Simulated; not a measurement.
Reaction (redistribution): `OBCCCl` + `B/C=[N]\[AlH][SiH3]` → `B/C=N\BO` + `[SiH3][AlH][CH2]CCl`

Gas-phase electronic energies from the program, PBE0-D4/def2-TZVP geometries. CBS: MP2 limit from def2 TZ/QZ plus the TZ coupled-cluster correction, frozen cores. Double bonds are as drawn, so ΔE can hold a change between cis and trans. Functionals use def2-TZVPP. B3LYP here is the variant with VWN-RPA as its local correlation; programs differ in this. One conformer a species, not always the lowest. Close contacts that the SMILES don't draw, and that count in the energies: N···B 1.76 Å in `B/C=[N]\[AlH][SiH3]`; N···B 1.92 Å in `B/C=N\BO`.

`OBCCCl`:

```xyz
11

O    -1.469   -0.028   -1.752
B    -0.682    0.477   -0.776
C     0.517   -0.388   -0.248
C     0.820   -0.171    1.216
Cl   -0.593   -0.616    2.227
H    -2.159    0.577   -2.036
H    -0.882    1.590   -0.360
H     1.408   -0.088   -0.822
H     0.362   -1.451   -0.458
H     1.027    0.877    1.435
H     1.650   -0.779    1.574
```

`B/C=[N]\[AlH][SiH3]`:

Cartesian coordinates in Å:
```
B 0.038 1.662 0.662
C 0.222 2.165 -0.783
N -0.419 1.101 -0.941
Al -1.049 -0.373 -0.062
Si 0.540 -2.224 -0.007
H -0.888 2.067 1.307
H 0.925 1.001 1.140
H 0.571 2.858 -1.544
H -2.606 -0.362 0.196
H 0.613 -2.818 1.358
H 1.904 -1.761 -0.384
H 0.148 -3.316 -0.944
```

`B/C=N\BO`:

```xyz
10

B     0.752   -1.235    0.229
C     1.429    0.034    0.754
N     0.413    0.650    0.350
B    -0.901    0.711   -0.159
O    -1.098    1.075   -1.457
H     0.042   -1.836    0.982
H     0.926   -1.569   -0.902
H     2.267    0.503    1.267
H    -1.801    0.532    0.613
H    -2.028    1.135   -1.678
```

`[SiH3][AlH][CH2]CCl`:

```xyz
13

Si    0.851   -1.459   -1.683
Al   -0.868   -1.120    0.043
C    -0.862    0.539    1.107
C     0.228    1.517    0.768
Cl    0.174    3.007    1.781
H     0.791   -0.366   -2.698
H     2.215   -1.401   -1.078
H     0.735   -2.754   -2.408
H    -2.001   -2.192    0.348
H    -1.847    1.009    0.993
H    -0.801    0.251    2.165
H     0.163    1.869   -0.262
H     1.223    1.100    0.924
```

(1) Is it downhill or uphill in electronic energy at CCSD(T)/CBS, and by how much? (An estimate is asked.)

(2) What do these levels give: r2SCAN-D4, ωB97X-V, PBE, r2SCAN, B3LYP, HF/def2-TZVPP, MP2/def2-TZVPP, HF/def2-QZVPP, MP2/def2-QZVPP, HF/CBS(def2), MP2/CBS(def2), CCSD/CBS(def2)? (Estimate.)

Largest T1 diagnostic among the species: 0.016.

Answers

(1) The program gave: Uphill: ΔE = +13.8 kcal/mol.

(2) The program gave: r2SCAN-D4 13.0, ωB97X-V 13.7, PBE 11.7, r2SCAN 13.0, B3LYP 10.2, HF/def2-TZVPP 10.0, MP2/def2-TZVPP 14.6, HF/def2-QZVPP 10.0, MP2/def2-QZVPP 14.4, HF/CBS(def2) 10.0, MP2/CBS(def2) 14.3, CCSD/CBS(def2) 13.4 kcal/mol.

From PBE to PBE0 (25 % exact exchange), in def2-TZVPP and without D4, ΔE moves by +0.9 kcal/mol. In def2-TZVPP, CCSD(T) changes the Hartree–Fock value by +4.1 kcal/mol (the triples alone add +0.4 kcal/mol) and MP2 changes it by +4.6 kcal/mol.

Wall-clock times of runs on species here (10 to 13 atoms): PBE0-D4/def2-TZVPP single point (4 runs), 2.2 to 4.9 s each on 2 to 4 threads; r2SCAN-D4/def2-TZVPP single point (4 runs), 3.7 to 6.5 s each on 2 to 4 threads; wB97X-V/def2-TZVPP single point (4 runs), 6 to 12 s each on 2 to 4 threads; PBE0-D4/def2-TZVP relaxation (4 runs), 31 to 48 s each on 2 to 4 threads; CCSD(T)/def2-TZVPP single point (4 runs), 1.9 to 4.8 min each on 2 to 4 threads; PBE0-D4/def2-TZVP vibrational analysis, 2.8 min on 2 threads. They ran on Arm Neoverse V1 or Arm Neoverse V2. The hosts were shared with other jobs. The program was a development build.
